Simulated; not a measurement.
Al2(mu-Br)2(Cl)4 (Al2Br2Cl4), SMILES [Cl][Al]([Cl])[Br].[Cl][Al]([Cl])[Br] (of the two monomers; the molecule is their bridged dimer), neutral, multiplicity 1.

The structure is a stationary point at PBE0-D3(BJ)/def2-SVP. The isomer is the one that the SMILES or the coordinates give; other isomers of the formula were not compared.

Two levels are set side by side: PBE/def2-SVPD and PBE0/def2-SVPD. Energy differences of separate SCF runs at the same geometry; the states with an electron removed or added have multiplicity 2 and 2. Differences are taken from unrounded values.

```tsv
quantity	PBE0	PBE	PBE minus PBE0
vertical ionisation energy (eV)	10.93	10.15	-0.78
vertical singlet–triplet gap (eV)	6.74	5.81	-0.93
```
